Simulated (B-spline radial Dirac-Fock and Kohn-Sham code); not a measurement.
## Ionisation of each subshell: Bh¹⁰²⁺

System: the Bh¹⁰²⁺ ion, [He] 2s2 2p1 (predicted ground configuration); nuclear rms radius 5.9733 fm (A = 270).

These are calculated numbers from a radial atomic solver; the model is Dirac-Fock (average of configuration) total-energy differences with a finite nucleus, the Breit interaction including its frequency dependence, and self-energy and vacuum-polarisation corrections. Correlation energy is missing from these numbers. Energies are counted from the vacuum level.

All terms are in eV, carry their sign (relaxation lowers the binding energy) and add up to the binding energy; ⟨r⟩ is the mean radius of the orbital in the initial state.

| subshell | −ε (Koopmans) | relaxation | Breit | self-energy | vacuum polarisation | binding energy | ⟨r⟩ (bohr) |
| --- | --- | --- | --- | --- | --- | --- | --- |
| K (1s) | 185816.8 | -13.40 | -650.65 | -664.45 | 213.00 | 184701.3 | 0.011 |
| L1 (2s) | 47435.3 | -1.13 | -82.30 | -130.50 | 41.49 | 47262.9 | 0.043 |
| L2,3 (2p) | 41040.0 | -0.98 | -69.33 | -19.31 | 2.91 | 40953.3 | 0.045 |

For the deepest level, K (1s), the Breit terms make up -0.352 % of the binding energy, QED -0.244 % and orbital relaxation -0.007 %.

Going to the tabulated ground configuration of the next ion removes an electron from L2,3 (2p), computed at 40953.3 eV. NIST lists 46900 ± 500 eV as the ionisation energy of this species (theoretical), +5946.71 eV from the computed value. Where a p, d or f shell is open in either ion the computed value averages over both j values and all terms, while the table refers to the lowest levels; that difference holds spin-orbit splitting (largest in heavy or highly charged ions), term energies where several electrons share open shells, and correlation, and it can reach 10 % or more.
